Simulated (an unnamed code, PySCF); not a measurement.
C4H9NSi, SMILES C#C[Si@H](C)NC.

Geometry: B3LYP-D3(BJ)/def2-SVP. The structure was generated by enumeration; whether it is a known compound was not checked. One conformer was computed; it need not be the lowest.

Vertical ionisation energy (IE) and electron affinity (EA) in eV. Rows of orbital energies are one-electron estimates. Where ΔSCF, EOM or ADC give a negative EA the extra electron is unbound and the value depends on the basis.

```json
[
 {"level": "−ε(HOMO), −ε(LUMO), r2SCAN/def2-TZVP (PySCF)", "IE": "5.59", "EA": "0.69"},
 {"level": "−ε(HOMO), −ε(LUMO), PBE/def2-TZVP (PySCF)", "IE": "___", "EA": "___"},
 {"level": "ΔSCF, ωB97X-V/def2-SVPD (unnamed code), final states of multiplicity 2 and 2", "IE": "8.88", "EA": "-1.97"},
 {"level": "ΔSCF, PBE/def2-SVPD (unnamed code), final states of multiplicity 2 and 2", "IE": "8.44", "EA": "-1.28"}
]
```

Some entries are withheld; supply them. (The exact figures need the calculation; the answer reports its results.)


- −ε(HOMO), −ε(LUMO), PBE/def2-TZVP (PySCF), IE: 5.32
- −ε(HOMO), −ε(LUMO), PBE/def2-TZVP (PySCF), EA: 0.94

What vertical singlet–triplet gap does ΔSCF give with ωB97X-V/def2-SVPD (unnamed code) and with PBE/def2-SVPD (unnamed code)? (The exact figures need the calculation; the answer reports its results.)

6.00 and 4.87 eV (triplet above singlet where positive).
